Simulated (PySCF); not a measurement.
B(Cl)3(NH3) (BCl₃H₃N), SMILES ClB(Cl)Cl.N (of its parts, which are bonded in the computed structure), neutral, multiplicity 1. Atoms are numbered in the order given.

```xyz
8

B      0.0000     0.0000    -0.0985
Cl    -1.5313    -0.8841     0.3670
Cl     0.0000     1.7682     0.3670
Cl     1.5313    -0.8841     0.3670
N      0.0000     0.0000    -1.7179
H      0.8329     0.4809    -2.0673
H     -0.8329     0.4809    -2.0673
H      0.0000    -0.9617    -2.0673
```

The structure is a stationary point at PBE0-D3(BJ)/def2-SVP. The structure was generated by enumeration; whether it is a known compound was not checked.

Calculation: PySCF with M06-2X/def2-TZVP.

```json
{
  "total_energy": "-1462.16585 hartree",
  "point_group": "C3v",
  "highest_occupied_level": "-9.41 eV",
  "lowest_empty_level": "0.26 eV",
  "orbital_gap": "9.67 eV",
  "dipole_moment": "6.18 D",
  "quadrupole, principal values (traceless, Buckingham form, about the centre of nuclear charge)": "-7.36, -7.36, 14.71 D·Å",
  "mean_static_polarisability": "59.5 bohr³ (8.81 Å³)",
  "polarisability_principal_values": "53.2, 62.6, 62.6 bohr³"
}
```
